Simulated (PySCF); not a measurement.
Gas-phase reaction: 4 Ga(CH3)3 → 4 GaH(CH3)2 + C4H8 (1-butene)

Energies from PySCF, thermal terms from the rigid-rotor harmonic-oscillator model, ideal gas at 1 bar. S°(298 K) at PBE0/def2-TZVP differs from the NASA 1993 table for C4H8 (1-butene) (-15 J/mol/K); whether the harmonic model or the table's entry is off was not settled. † marks an energy on the PBE0/def2-TZVP geometry and frequencies. All species are closed-shell singlets. B3LYP is the form with VWN-RPA correlation. Ga: all electrons, no relativistic terms. Methyl groups turn as free rotors in Ga(CH3)3, GaH(CH3)2. GaH(CH3)2: computed as isolated molecules; such fragments, hydroxides, amides, oligomers or adducts are transient or little studied in the gas. The harmonic model lacks anharmonicity and excited electronic states, which grow with temperature; levels with a mode under 35 cm⁻¹ are left out. Internal rotation in C4H8 (1-butene) is treated as a harmonic vibration of one conformer, which makes the entropy rough.

ΔH° and ΔS° at 298 K: B3LYP/def2-TZVP† 185 kJ, 147 J/K; M06-2X/def2-TZVP† 227 kJ, 147 J/K; PBE0/def2-QZVP† 210 kJ, 147 J/K.

Task: With the heat capacities included, give log10 K (1 bar) at 600, 800, 1200, 1800, 2500 K from B3LYP/def2-TZVP†, M06-2X/def2-TZVP†, PBE0/def2-QZVP†.

Result: 
| T (K) | B3LYP/def2-TZVP† | M06-2X/def2-TZVP† | PBE0/def2-QZVP† |
|---|---|---|---|
| 600 | -8.5 | -12.2 | -10.7 |
| 800 | -4.5 | -7.3 | -6.2 |
| 1200 | -0.5 | -2.4 | -1.6 |
| 1800 | 2.2 | 1.0 | 1.5 |
| 2500 | 3.8 | 2.9 | 3.2 |
